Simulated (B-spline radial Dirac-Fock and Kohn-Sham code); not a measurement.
**Cm³⁺: non-radiative channels of the 4f5/2 vacancy**

System: curium as Cm³⁺, [Rn] 5f7.

These are calculated numbers from an atomic code on a B-spline grid; the model is independent-particle radiative and Coulomb Auger rates from relativistic LDA hole-state orbitals, with Dirac-Fock energies. Kinetic energies are configuration averages from the vacuum level; the two-hole energies are estimated from single-hole states.

| transition | kinetic energy (eV) | width (meV) | share (%) |
| --- | --- | --- | --- |
| N6-O2O5 | 0.67 | 11.7 | 2.5 |
| N6-O1O6 | 45.19 | 36.0 | 7.6 |
| N6-O3O4 | 62.71 | 36.7 | 7.7 |
| N6-O3O5 | 75.18 | 29.4 | 6.2 |
| N6-O2O6 | 120.6 | 35.0 | 7.3 |
| N6-O3O6 | 192.9 | 54.7 | 11.5 |
| N6-O4O6 | 306.7 | 49.7 | 10.4 |
| N6-O5O6 | 317.0 | 72.9 | 15.3 |
| N6-O6O6 | 434.9 | 18.0 | 3.8 |
| N6-O6O7 | 436.3 | 29.5 | 6.2 |

The listed channels hold 78 % of the non-radiative rate. Summed by principal shells, of 0.476 eV in all: NOO 87.8 %, NOP 12.1 %.
